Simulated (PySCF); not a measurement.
Compound: C7H12N (doublet state).
SMILES with atom numbers: `[H]/[C:1]=[CH:2]\[CH2:3][CH2:4][C:5](=[CH2:6])[CH2:7][NH2:8]` (hydrogens: H9 on C1; H10 on C2; H11, H12 on C3; H13, H14 on C4; H15, H16 on C6; H17, H18 on C7; H19, H20 on N8)

Structure used (GFN2-xTB), in Å, numbered top down from 1:
```
atom  x, y, z in Å
C1     3.5206   -0.0677    0.3226
C2     2.2565    0.1839    0.2912
C3     1.1518   -0.6777    0.8895
C4     0.0753   -1.0074   -0.1514
C5    -0.6166    0.2150   -0.6809
C6    -0.3952    0.6879   -1.8974
C7    -1.5989    0.8695    0.2557
N8    -2.5610   -0.1161    0.7382
H9     4.1766   -0.8189    0.6978
H10    1.8764    1.0770   -0.1938
H11    0.7052   -0.1308    1.7227
H12    1.5807   -1.6028    1.2772
H13    0.5332   -1.5578   -0.9752
H14   -0.6728   -1.6419    0.3293
H15   -0.8996    1.5642   -2.2705
H16    0.3093    0.2234   -2.5669
H17   -1.0682    1.2579    1.1322
H18   -2.0699    1.7257   -0.2549
H19   -3.0891   -0.4921   -0.0431
H20   -3.2195    0.3194    1.3746
```

The hyperfine couplings belong to this conformer and change with its torsions.

Method used: UKS B3LYP, pcH-1 on C H N, non-relativistic, mean-field spin-orbit, GIAO (PySCF). One conformer (not necessarily the lowest) at the GFN2-xTB geometry, without solvent, vibrations or thermal averaging. Couplings are sensitive to structure, and on GFN2-xTB geometries they can be far from those on DFT ones. The SCF solution wasn't tested for stability.

Principal values of hyperfine tensors in MHz (contact and dipolar terms together), for some of the nuclei:

```tsv
atom	isotope	A1	A2	A3
C1	13C	234.88	256.41	456.39
H10	1H	109.38	110.71	127.87
C3	13C	70.89	71.71	96.76
H9	1H	10.91	36.28	82.07
H14	1H	6.61	7.26	9.57
H11	1H	-11.47	-8.72	-1.16
H12	1H	-12.14	-7.23	1.83
C4	13C	-4.64	-4.58	-2.49
```

Question: Split each tensor into its isotropic and traceless parts, and turn a_iso into mT with g = 2.0022.

Answer: a_iso = (A1 + A2 + A3)/3, Ti = Ai − a_iso; 1 mT corresponds to 28.023 MHz.

```
atom  a_iso (MHz)  a_iso (mT)      T1      T2      T3
  C1       315.89      11.273  -81.01  -59.49  140.50
 H10       115.99       4.139   -6.61   -5.28   11.88
  C3        79.79       2.847   -8.89   -8.08   16.97
  H9        43.09       1.538  -32.17   -6.81   38.98
 H14         7.81       0.279   -1.20   -0.55    1.76
 H11        -7.11      -0.254   -4.35   -1.61    5.96
 H12        -5.85      -0.209   -6.30   -1.38    7.68
  C4        -3.91      -0.139   -0.74   -0.68    1.41
```

Question: What spin density at the nucleus of C3 lies behind its contact coupling (g_N = 1.40482)?

Answer: a_FC = 800.24 MHz bohr³ × g_N × ρ(0)/(2S). With a_FC = 79.79 MHz and 2S = 1, ρ(0) = 0.07097 bohr⁻³.

Question: C2 (13C, g_N = 1.40482) isn't in the table. Its spin density at the nucleus is -0.01315 bohr⁻³. What is its contact coupling?

Answer: By the same relation, a_FC = -14.79 MHz. Its full tensor has the principal values -34.17, -12.22, 2.03 MHz.

Question: Name the largest traceless tensor T of the table and describe it.

Answer: C1: -81.0, -59.5, 140.5 MHz, rhombic: the two smaller values differ by 15 % of the largest.

Question: What first-order splitting does H10 cause when the field lies along A1, A2 or A3 of its tensor (g taken as isotropic, no quadrupole term)?

Answer: 2 lines (I = 1/2), spaced by |A_i|/(g × 13.996): 3.90, 3.95, 4.56 mT along the axes of A1, A2 and A3.

Time: 1.7 min wall (grids of density and orbitals included); peak memory 1.1 GiB. Hardware: one thread, Arm Neoverse V1 (aarch64), no GPU, shared host.
